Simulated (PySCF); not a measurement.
Isomers of CH8Si3. Isolated molecules, 0 K electronic values unless said otherwise. One relaxed conformer stands for each flexible species; it need not be the lowest. Strings in code marks are SMILES.

Calculation: PySCF with PBE-D3(BJ)/def2-TZVP // PBE0-D3(BJ)/def2-TZVP. All candidates: neutral, multiplicity 1. Excitations are Tamm–Dancoff values on a coarser integration grid. The basis has no diffuse functions, so Rydberg states are missing or too high.

```
Item                                            Value
-------------------------------------------  --------
brightest of the four lowest singlets (TDA)   4.17 eV
HOMO–LUMO gap                                 2.58 eV
HOMO                                         -4.95 eV
```

Q: Identify which member has these values.
A. `C1[SiH2][SiH2][SiH2]1`
B. `[SiH2]=C([SiH3])[SiH3]`
C. `C/[SiH]=[SiH]\[SiH3]`
D. `C=[SiH][SiH2][SiH3]` (C–Si–Si–Si torsion 111°)

A: C, `C/[SiH]=[SiH]\[SiH3]`. The others give `C=[SiH][SiH2][SiH3]` (C–Si–Si–Si torsion 111°): 4.81 eV, 3.24 eV, -5.63 eV; `[SiH2]=C([SiH3])[SiH3]`: 4.72 eV, 3.40 eV, -6.15 eV; `C1[SiH2][SiH2][SiH2]1`: 5.24 eV, 4.50 eV, -6.15 eV
